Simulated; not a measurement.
Species: neutral radium. Configuration: [Hg] 6p5.5 7s2 6d0.5 (fractional occupations, a model configuration).

All-electron calculation, Dirac Kohn-Sham, PBE, spin-unpolarised, spherical densities, finite nucleus; open shells fill j = l - 1/2 first; Fermi nuclear charge, rms radius 5.7211 fm. Program: a radial shooting solver on a logarithmic mesh with Libxc functionals.

Energy parts (eV):
part                       energy
total                  -681331.38
kinetic                 815242.30
electron-nucleus      -1741593.14
Hartree                 257031.88
exchange-correlation    -12012.43

Orbitals (lengths in bohr, moments of r in powers of bohr; r(max) is where P^2 peaks; r(90%) holds 90 % of the orbital's charge):
orbital	occ.	eigenvalue (eV)	r(90%)	<r>	r(max)	small-component weight
1s1/2	2	-103901.6	0.0269	0.01457	0.008784	1.15e-01
2s1/2	2	-19077.95	0.0954	0.06046	0.05190	2.68e-02
2p1/2	2	-18383.11	0.0829	0.04921	0.03743	2.70e-02
2p3/2	4	-15308.15	0.0957	0.05890	0.04586	2.32e-02
3s1/2	2	-4732.603	0.232	0.1572	0.1462	9.14e-03
3p1/2	2	-4414.047	0.224	0.1480	0.1357	9.10e-03
3p3/2	4	-3714.126	0.248	0.1655	0.1525	8.00e-03
3d3/2	4	-3196.239	0.223	0.1431	0.1177	7.89e-03
3d5/2	6	-3051.073	0.229	0.1484	0.1223	7.60e-03
4s1/2	2	-1161.858	0.493	0.3438	0.3265	3.25e-03
4p1/2	2	-1019.774	0.497	0.3430	0.3229	3.15e-03
4p3/2	4	-841.6009	0.547	0.3786	0.3561	2.73e-03
4d3/2	4	-611.5539	0.561	0.3779	0.3450	2.52e-03
4d5/2	6	-578.4505	0.576	0.3888	0.3547	2.42e-03
4f5/2	6	-277.3598	0.602	0.3850	0.3059	2.07e-03
4f7/2	8	-269.1294	0.610	0.3906	0.3103	2.03e-03
5s1/2	2	-242.5400	1.04	0.7326	0.6901	9.82e-04
5p1/2	2	-189.6345	1.10	0.7682	0.7143	8.92e-04
5p3/2	4	-150.5665	1.21	0.8493	0.7868	7.52e-04
5d3/2	4	-73.5868	1.43	0.9786	0.8678	5.67e-04
5d5/2	6	-68.0341	1.48	1.009	0.8929	5.36e-04
6s1/2	2	-35.8998	2.38	1.672	1.519	2.19e-04
6p1/2	2	-21.8018	2.75	1.902	1.683	1.68e-04
6p3/2	3.5	-16.0521	3.13	2.155	1.887	1.31e-04
6d3/2	0.5	-1.8987	6.13	3.857	2.831	4.08e-05
6d5/2	0	-1.6211	6.52	4.092	2.992	3.60e-05
7s1/2	2	-3.5774	6.71	4.601	3.994	2.77e-05

The highest occupied level is 6d3/2 at -1.899 eV. Summed over all electrons, <r^2> = 112.4 bohr^2, which gives a Langevin (diamagnetic) susceptibility term of -89.1 x 10^-6 cm^3/mol. The electron density at the nucleus is 4.434e+06 e/bohr^3.

The run behind this took 0.16 s on one thread (processor not recorded).
